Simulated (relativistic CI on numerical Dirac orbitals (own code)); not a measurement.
Inner-shell lines of In¹⁷⁺

Calculated at this level of theory: Dirac-Coulomb-Breit CI, separate exchange-only KLI orbitals for each configuration, model QED (radiative potential, 1s self-energy scaled to tabulated hydrogen-like ionisation energies), valence Slater integrals scaled by 0.9 (own radial code, finite nucleus).

Configuration list (outside the closed core [Ar]): 3d¹⁰4s²4p², 3d⁹4s²4p³, 3d⁹4s²4p²4f, 3d⁹4s²4p²5p, 3d⁹4s4p⁴, 3d¹⁰4s4p³. Levels of other configurations are missing.

The table holds the strongest lines. The upper levels have an inner-shell vacancy. Auger decay, open to those above the ionisation limit, is not computed, and radiative decays to configurations outside the model are missing too. Absolute energies can be off by a few tenths of a per cent, so close lines can change order. LS names give the leading component, which can be well under half, for lower levels too. Brackets number the levels in order of energy.

| λ (Å) | Upper | Lower | A (s⁻¹) | gA (s⁻¹) |
| --- | --- | --- | --- | --- |
| 20.8817 | 3d⁹4s²4p²4f ³P°1 [315] | 3d¹⁰4s²4p² ³P1 [2] | 5.52e+12 | 1.66e+13 |
| 20.867 | 3d⁹4s²4p²4f ³D°1 [239] | 3d¹⁰4s²4p² ³P0 [1] | 1.82e+13 | 5.47e+13 |
| 20.8598 | 3d⁹4s²4p²4f ³D°2 [339] | 3d¹⁰4s²4p² ³P2 [3] | 2.52e+12 | 1.26e+13 |
| 20.8594 | 3d⁹4s²4p²4f ³D°3 [340] | 3d¹⁰4s²4p² ³P2 [3] | 8.56e+12 | 5.99e+13 |
| 20.8484 | 3d⁹4s²4p²4f ³P°2 [321] | 3d¹⁰4s²4p² ³P1 [2] | 4.13e+12 | 2.06e+13 |
| 20.8435 | 3d⁹4s²4p²4f ³D°3 [344] | 3d¹⁰4s²4p² ³P2 [3] | 7.72e+12 | 5.41e+13 |
| 20.8408 | 3d⁹4s²4p²4f ³P°2 [346] | 3d¹⁰4s²4p² ³P2 [3] | 1.65e+13 | 8.27e+13 |
| 20.8397 | 3d⁹4s²4p²4f ¹P°1 [347] | 3d¹⁰4s²4p² ³P2 [3] | 1.28e+13 | 3.85e+13 |
| 20.8397 | 3d⁹4s²4p²4f ³D°1 [324] | 3d¹⁰4s²4p² ³P1 [2] | 1.58e+13 | 4.74e+13 |
| 20.8301 | 3d⁹4s²4p²4f ³D°2 [327] | 3d¹⁰4s²4p² ³P1 [2] | 9.41e+12 | 4.70e+13 |
| 20.8282 | 3d⁹4s²4p²4f ³D°3 [348] | 3d¹⁰4s²4p² ³P2 [3] | 5.32e+12 | 3.73e+13 |
| 20.8259 | 3d⁹4s²4p²4f ³F°2 [382] | 3d¹⁰4s²4p² ¹D2 [4] | 3.56e+12 | 1.78e+13 |
| 20.8233 | 3d⁹4s²4p²4f ³D°2 [328] | 3d¹⁰4s²4p² ³P1 [2] | 5.07e+12 | 2.53e+13 |
| 20.8231 | 3d⁹4s²4p²4f ¹F°3 [383] | 3d¹⁰4s²4p² ¹D2 [4] | 2.01e+13 | 1.40e+14 |
| 20.8154 | 3d⁹4s²4p²4f ³P°0 [329] | 3d¹⁰4s²4p² ³P1 [2] | 1.72e+13 | 1.72e+13 |
| 20.8125 | 3d⁹4s²4p²4f ¹P°1 [387] | 3d¹⁰4s²4p² ¹S0 [5] | 2.30e+13 | 6.89e+13 |
| 20.8089 | 3d⁹4s²4p²4f ³D°1 [352] | 3d¹⁰4s²4p² ³P2 [3] | 3.79e+12 | 1.14e+13 |
| 20.8068 | 3d⁹4s²4p²4f ¹D°2 [384] | 3d¹⁰4s²4p² ¹D2 [4] | 1.90e+13 | 9.48e+13 |
| 20.8066 | 3d⁹4s²4p²4f ¹P°1 [385] | 3d¹⁰4s²4p² ¹D2 [4] | 2.48e+13 | 7.43e+13 |
| 20.7806 | 3d⁹4s²4p²4f ³P°1 [357] | 3d¹⁰4s²4p² ³P2 [3] | 6.77e+12 | 2.03e+13 |

The calculation behind this took 3.1 s (wall time) on one thread (processor not recorded).
